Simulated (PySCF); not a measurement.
Run record: geometry optimisation, C2H10BIn.

Computed with PBE0-D3(BJ)/def2-SVP geometry optimisation, gas phase, def2 core potentials past Kr (PySCF 2.14.0). Start geometry: GFN2-xTB. A driver script takes a list of jobs; this job's settings line and coordinates (Å) are shown.

Input:
```
{"job": {"xc": "PBE0", "basis": "def2-SVP", "d3": "d3bj", "grid": 1, "maxiter": 30, "shake": 0.03, "kind": "geom"}, "charge": 0, "multiplicity": 1}
In     0.145450    -0.151040     0.065510
C     -0.169140    -0.747470     2.165240
H     -0.053090    -1.818630     2.165040
H     -1.022500    -0.490680     2.589960
H      0.626490    -0.273260     2.720670
C      1.958110    -0.655490    -0.988210
H      2.051190    -0.356640    -2.017640
H      2.087110    -1.739370    -0.939880
H      2.791360    -0.220380    -0.361490
B     -1.698290     1.296910    -1.076410
H     -2.705330     1.594870    -0.501810
H     -1.530430     1.650920    -2.209930
H     -1.727190     0.067100    -1.137500
H     -0.773180     1.799350    -0.430330
```

Output:
```
step   0  E = -296.94189255  max force = 0.091716
step   1  E = -296.96067337  max force = 0.020179
step   2  E = -296.96513274  max force = 0.008780
step   3  E = -296.96645583  max force = 0.004258
step   4  E = -296.96674948  max force = 0.003935
step   5  E = -296.96716531  max force = 0.001900
step   6  E = -296.96723636  max force = 0.000797
step   7  E = -296.96725213  max force = 0.000333
step   8  E = -296.96725350  max force = 0.000148
optimisation converged
```

Energies in Eh; «max force» is the largest Cartesian gradient component in Eh/bohr.

Task: Give the first gradient maximum in eV/Å.

Result: With 1 Eh/bohr = 51.422 eV/Å, 4.716 eV/Å.

Summary of the converged run: final energy -296.96725 Eh after 8 steps; dipole 3.56 D.

Time: 47 s; peak memory 0.47 GiB. Hardware: Arm Neoverse V2, one thread, no GPU (shared host).
Labels such as C1 count atoms from 1, the log's own numbers from 0.
